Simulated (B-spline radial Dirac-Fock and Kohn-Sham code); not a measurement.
**How the binding energies of Db¹⁰³⁺ add up**

System: dubnium as Db¹⁰³⁺ in the configuration 1s2 (predicted ground configuration); nuclear rms radius 5.9599 fm (A = 268).

Calculated with an atomic code on a B-spline grid, using Dirac-Fock energy differences between relaxed states, corrected for Breit and QED terms. No correlation. Energies are counted from the vacuum level.

All terms are in eV, carry their sign (relaxation lowers the binding energy) and add up to the binding energy; ⟨r⟩ is the mean radius of the orbital in the initial state.

| subshell | −ε (Koopmans) | relaxation | Breit | QED | binding energy | ⟨r⟩ (bohr) |
| --- | --- | --- | --- | --- | --- | --- |
| K (1s) | 179458.4 | -3.11 | -525.16 | -424.55 | 178505.6 | 0.011 |

For the deepest level, K (1s), the Breit terms make up -0.294 % of the binding energy, QED -0.238 % and orbital relaxation -0.002 %.

Going to the tabulated ground configuration of the next ion removes an electron from K (1s), computed at 178505.6 eV. NIST lists 178505 ± 10 eV as the ionisation energy of this species (theoretical), -0.57 eV from the computed value, within the stated uncertainty.
